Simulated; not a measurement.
Values are calculated unless marked as measured or tabulated.
Am3+, configuration [Rn] 5f6. Code: a radial shooting solver on a logarithmic mesh with Libxc functionals. Model: scalar-relativistic Kohn-Sham, BLYP, spin-unpolarised, spherical densities, finite nucleus; Fermi nuclear charge, rms radius 5.9048 fm.

Normalised radial functions P(r) = r R(r), r in bohr:

r               5p       6s
0.0008222   0.0046   0.0667
0.001097    0.0072   0.0795
0.001474    0.0115   0.0940
0.001982    0.0183   0.1091
0.002644    0.0287   0.1231
0.003555    0.0452   0.1344
0.004741    0.0696   0.1388
0.006374    0.1067   0.1316
0.008502    0.1578   0.1071
0.01143     0.2275   0.0582
0.01537     0.3104  -0.0162
0.0205      0.3876  -0.1042
0.02756     0.4268  -0.1831
0.03675     0.3707  -0.2036
0.04941     0.1614  -0.1188
0.06591    -0.1803   0.0667
0.08861    -0.5174   0.2569
0.1191     -0.5392   0.2502
0.1589     -0.0671  -0.0351
0.2136      0.6327  -0.3669
0.2849      0.7958  -0.2897
0.3831      0.0230   0.2445
0.5109     -1.0398   0.5817
0.6869     -1.4360   0.1673
0.9236     -0.9792  -0.6513
1.232      -0.3895  -1.0386
1.656      -0.0838  -0.8063
2.209      -0.0096  -0.3760
2.97       -0.0004  -0.0996
3.961      0.0000  -0.0145
5.325      0.0000  -0.0008

5p: eigenvalue -260.95 eV, 3 radial nodes at r = 0.0572, 0.163, 0.385 bohr, <r> = 0.706 bohr, 90 % of the charge inside 1.00 bohr. 6s: eigenvalue -77.417 eV, 5 radial nodes at r = 0.0145, 0.0601, 0.155, 0.339, 0.731 bohr, <r> = 1.37 bohr, 90 % of the charge inside 1.94 bohr.

Timing: the calculation behind this took 0.18 s on one thread (processor not recorded).
